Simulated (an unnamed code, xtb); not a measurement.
**C2HFIn: which of two isomers lies lower**

Structure I: `F/[C]=[CH]\[In]`, a doublet. Structure II: `C#[C][In][F]`, a doublet. Both are isolated molecules in the gas phase, relaxed with PBE0-D3(BJ)/def2-SVP.

I (Å):

```yaml
atoms:
  - { symbol: C, position_ang: [-1.2164, -1.2912, 0.2071] }
  - { symbol: C, position_ang: [-1.0835, -0.3935, 1.1601] }
  - { symbol: F, position_ang: [-2.3100, -1.9794, -0.0982] }
  - { symbol: In, position_ang: [-2.9851, -0.0572, 2.3541] }
  - { symbol: H, position_ang: [-0.1194, 0.1037, 1.3061] }
```

II (Å):

```json
{"atom": "C", "x (Å)": "-0.8929", "y (Å)": "-1.5589", "z (Å)": "-0.1647"}
{"atom": "C", "x (Å)": "-1.4978", "y (Å)": "-0.8127", "z (Å)": "0.5884"}
{"atom": "F", "x (Å)": "-2.4243", "y (Å)": "0.5064", "z (Å)": "3.6813"}
{"atom": "In", "x (Å)": "-2.6429", "y (Å)": "0.5731", "z (Å)": "1.7230"}
{"atom": "H", "x (Å)": "-0.3483", "y (Å)": "-2.2277", "z (Å)": "-0.8091"}
```

Q: Estimate which is lower in electronic energy at CCSD(T)/def2-SVP, and by roughly how much.

A: The CCSD(T)/def2-SVP calculation puts structure II lower, by 22.7 kcal/mol.

The same difference at several levels:

```
               level              geometry  E(II) − E(I) (kcal/mol)  departure from the last row (kcal/mol)  job, with rough time for the two
PBE0-D3(BJ)/def2-SVP  PBE0-D3(BJ)/def2-SVP                     −10.8                                   +11.9                optimisation, 98 s
         HF/def2-SVP  PBE0-D3(BJ)/def2-SVP                     −19.1                                    +3.6           part of the CCSD(T) run
        MP2/def2-SVP  PBE0-D3(BJ)/def2-SVP                     −35.1                                   −12.4           part of the CCSD(T) run
    CCSD(T)/def2-SVP  PBE0-D3(BJ)/def2-SVP                     −22.7                                                        single point, 32 s
```

As drawn, II has 1 C≡C, 1 F–In in place of 1 C–F, 1 C=C.

None of the levels shown reverses the order. The largest departure from CCSD(T)/def2-SVP is that of MP2/def2-SVP, 12.4 kcal/mol. Levels run at GFN2-xTB geometries aren't shown. MP2 in a larger basis moves the difference by +0.9 kcal/mol, a step that isn't added because spin contamination makes open-shell MP2 unreliable in this search.

With harmonic frequencies from PBE0-D3(BJ)/def2-SVP (ideal gas, rigid rotor, one conformer each, 298.15 K, 1 atm): on the last row, ΔE + ΔZPE = −23.3, ΔH = −22.9, ΔG = −23.6 kcal/mol.

Open shells are spin-unrestricted, with notable spin contamination under HF/def2-SVP, MP2/def2-SVP, CCSD(T)/def2-SVP. The correlated steps freeze 7 core orbitals; the filled d shell of In is correlated, in a basis made for valence electrons. Atoms past krypton carry core potentials in the def2 sets and no spin–orbit term is included. Run with the unnamed code; the last row on 1 thread of Arm Neoverse V1 on a shared host.

Run times: 14 timed runs behind this (inputs of 5 atoms), on one thread of Arm Neoverse V1. The machines were shared with other jobs. The unnamed code was a development build.
